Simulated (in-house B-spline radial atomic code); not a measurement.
Whole-atom quantities along the 41-electron series, configuration [Kr] 4d5. Breit and QED terms are first order and not part of the total energy; the density at the nucleus is averaged over the nuclear charge. Computed with an all-electron radial atomic-structure program (B-spline basis): Dirac-Hartree-Fock, average of the configuration, finite nuclei.

```tsv
ion	Z	E/Z² (Eh)	Σ<r²> (bohr²)	n(0)/Z³ (bohr⁻³)	Lamb diamagnetic shielding (ppm)	repulsion over attraction	Breit energy (eV)	self-energy (eV)	vacuum polarisation (eV)	Dirac less non-relativistic energy (Eh)
Np52+	93	-3.1073	1.7906	7.3564	12475.9	0.076634	1007.21	966.41	-231.84	-2508.23
Pu53+	94	-3.1216	1.7368	7.6194	12699.9	0.075615	1046.32	1012.78	-246.59	-2639.24
Am54+	95	-3.1362	1.6852	8.0087	12929.5	0.074601	1086.73	1061.32	-262.64	-2776.92
Cm55+	96	-3.151	1.6357	8.5129	13164.8	0.073591	1128.49	1112.1	-280.06	-2921.48
Bk56+	97	-3.1659	1.5882	8.9708	13404.3	0.072597	1171.49	1165.14	-298.39	-3072.02
Cf57+	98	-3.1809	1.5425	9.4295	13648.6	0.071613	1215.82	1220.55	-317.85	-3229.14
Es58+	99	-3.1961	1.4986	9.9411	13898.6	0.070637	1261.56	1278.46	-338.7	-3393.5
Fm59+	100	-3.2115	1.4564	10.453	14154	0.069671	1308.72	1339.02	-360.85	-3565
Md60+	101	-3.227	1.4158	11.034	14415.8	0.068712	1357.41	1402.42	-384.66	-3744.47
No61+	102	-3.2428	1.3766	11.654	14684	0.067759	1407.66	1468.84	-410.11	-3932.02
Lr62+	103	-3.2588	1.3389	12.255	14958.1	0.066818	1459.45	1538.46	-437.06	-4127.49
```

(1) With what power of Z does the column «Σ<r²> (bohr²)» change over this range?

Answers

(1) A fit of the logarithm of its size against log Z from Z = 93 to 103 has slope -2.85. Unscreened non-relativistic hydrogenic orbitals would give -2.

Time and hardware: 22 timed runs behind this needed 0.06 to 1.1 s of wall time each (median 0.24 s), on one thread (processor not recorded).
